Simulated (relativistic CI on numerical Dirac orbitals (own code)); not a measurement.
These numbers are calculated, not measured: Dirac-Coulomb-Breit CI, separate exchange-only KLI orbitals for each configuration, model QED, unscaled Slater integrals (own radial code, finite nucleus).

Configurations in the expansion (outside the closed core [Ne]): 3s2 3p2, 3s2 3p 3d, 3s 3p3, 3s2 3d2, 3p4, 3s 3p2 3d, 3p2 3d2, 3s 3p 3d2, 3p3 3d, 3s2 3d 4s, 3s2 3d 4p, 3s2 3p 4s, 3s 3p 3d 4s, 3p3 4s, 3s2 3p 4p, 3s 3p 3d 4p, 3p3 4p, 3s2 3p 4d, 3p2 3d 4s, 3s2 3p 4f, 3s 3p2 4s, 3p2 3d 4p, 3s 3p2 4p, 3s 3p2 4d, 3s 3p2 4f, 3s2 4s2, 3s2 3p 5s, 3s2 4s 4p, 3s2 3p 5p, 3s2 3p 5d, 3s2 3p 5f, 3s2 3p 5g, 3s2 4p2, 3s 3p 4s2, 3s 3p 4s 4p, 3s 3p2 5s. Levels of other configurations are missing.

At this charge energies of transitions that change n are usually good to better than 1 %, and those within a shell (Δn = 0) to a few per cent.

Outline of the computed level scheme of Ac LXXVI. Lowest level of each configuration: 3s2 3p2 3P_0 at 0.00 eV; 3s 3p3 3P°_2 at 1101.63 eV; 3s2 3p 3d 3F°_2 at 1148.16 eV; 3s 3p2 3d 3D_1 at 1385.80 eV; 3p4 3P_2 at 2252.63 eV.

Some strong electric-dipole decays among the lowest 45 levels: 3s2 3p 3d 3D°_1 → 3s2 3p2 3P_0 (2.5e+13 s⁻¹); 3s 3p2 3d 3D_1 → 3s 3p3 3D°_1 (2.4e+13 s⁻¹); 3s2 3p 3d 3P°_1 → 3s2 3p2 3P_1 (2.1e+13 s⁻¹); 3s2 3p 3d 3D°_2 → 3s2 3p2 1D_2 (2.0e+13 s⁻¹); 3s2 3p 3d 3P°_0 → 3s2 3p2 3P_1 (1.8e+13 s⁻¹); 3s 3p2 3d 3D_2 → 3s 3p3 3P°_2 (1.7e+13 s⁻¹); 3s 3p2 3d 3P_0 → 3s 3p3 3D°_1 (1.6e+13 s⁻¹); 3s 3p2 3d 3D_1 → 3s2 3p 3d 3F°_2 (1.4e+13 s⁻¹).

LS names give the leading component of a level, which can be under half, so a name can repeat, a term be missing and a line seem to break the LS rules.

Time and hardware: the run behind this took 3.6 s of wall time on one thread (processor not recorded).
